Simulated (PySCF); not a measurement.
First SCF of a structure search on singlet AtOBr₃, at a hand-made see-saw (ligand arrangement 1) geometry. PySCF input:

```python
from pyscf import gto, scf, dft
mol = gto.M(atom='''
At     0.000000     0.000000     0.000000
O     -1.536600     0.000000     1.200500
Br     0.000000     2.600100     0.227500
Br    -0.000000    -2.600100     0.227500
Br     2.056700     0.000000     1.606900''',
    basis={'At': 'def2-TZVP', 'O': 'def2-TZVP', 'Br': 'def2-TZVP'},
    ecp={'At': 'def2-TZVP'},
    charge=0, spin=0)
mf = dft.RKS(mol, xc='PBE0')
mf.grids.atom_grid = (50, 194)
aux = {'At': 'def2-universal-JKFIT', 'O': 'def2-universal-JKFIT', 'Br': 'def2-universal-JKFIT'}
mf = mf.density_fit(auxbasis=aux)
mf.conv_tol = 1e-08
mf.diis_space = 10
mf.max_cycle = 60
mf.init_guess = 'minao'
mf.verbose = 4
mf.kernel()
```

Excerpt of the output (cycles and frontier levels):

```
init E= -8019.14636121436
  HOMO = -0.635578685319873  LUMO = -0.63305124051208  gap/eV = 0.06878
cycle= 1 E= -8054.58446128546  delta_E= -35.4  |g|= 4.27  |ddm|= 13.8
  HOMO = 0.107021247181613  LUMO = 0.143137024895655  gap/eV = 0.98276
cycle= 2 E= -8036.39407334958  delta_E= 18.2  |g|= 7.63  |ddm|= 27.1
  HOMO = -0.28888689822786  LUMO = -0.184208708240088  gap/eV = 2.84844
cycle= 3 E= -8057.80353890037  delta_E= -21.4  |g|= 2.49  |ddm|= 25.3
  HOMO = -0.152406444906087  LUMO = -0.0520031747084883  gap/eV = 2.73211
cycle= 4 E= -8053.58657673332  delta_E= 4.22  |g|= 3.54  |ddm|= 5.23
  HOMO = -0.258701414816977  LUMO = -0.177585106853153  gap/eV = 2.20729
cycle= 5 E= -8058.61439287342  delta_E= -5.03  |g|= 1.47  |ddm|= 4.68
  HOMO = -0.311938016578155  LUMO = -0.197774571898198  gap/eV = 3.10655
cycle= 6 E= -8058.90196825389  delta_E= -0.288  |g|= 1.01  |ddm|= 0.876
  HOMO = -0.304104319440922  LUMO = -0.198356169349261  gap/eV = 2.87755
... 14 lines left out ...
cycle= 14 E= -8059.15341031826  delta_E= -2.11e-05  |g|= 0.0018  |ddm|= 0.00815
  HOMO = -0.303676906755858  LUMO = -0.179195410066061  gap/eV = 3.38731
cycle= 15 E= -8059.15341125238  delta_E= -9.34e-07  |g|= 0.000345  |ddm|= 0.00267
  HOMO = -0.303683784706315  LUMO = -0.179202021852396  gap/eV = 3.38732
cycle= 16 E= -8059.15341130246  delta_E= -5.01e-08  |g|= 0.000124  |ddm|= 0.000937
  HOMO = -0.303679674358644  LUMO = -0.179196633307395  gap/eV = 3.38736
cycle= 17 E= -8059.15341130484  delta_E= -2.38e-09  |g|= 5.51e-05  |ddm|= 0.000131
  HOMO = -0.303692182434545  LUMO = -0.17919697687468  gap/eV = 3.38769
Extra cycle  E= -8059.1534112983  delta_E= 6.54e-09  |g|= 0.000179  |ddm|= 0.000191
converged SCF energy = -8059.1534112983
```

No lower solution of this spin was found by a stability analysis within the restricted form, which does not test spin polarisation.

No spin–orbit coupling is included, which matters more the heavier the element.

The search for the lowest solution, with the stability check, took 52 s on 8 threads of a shared Arm Neoverse N1 host, with 225 basis functions; the process peaked at 0.86 GiB. Launch command: `OMP_NUM_THREADS=8 python axn.py task.json out`.
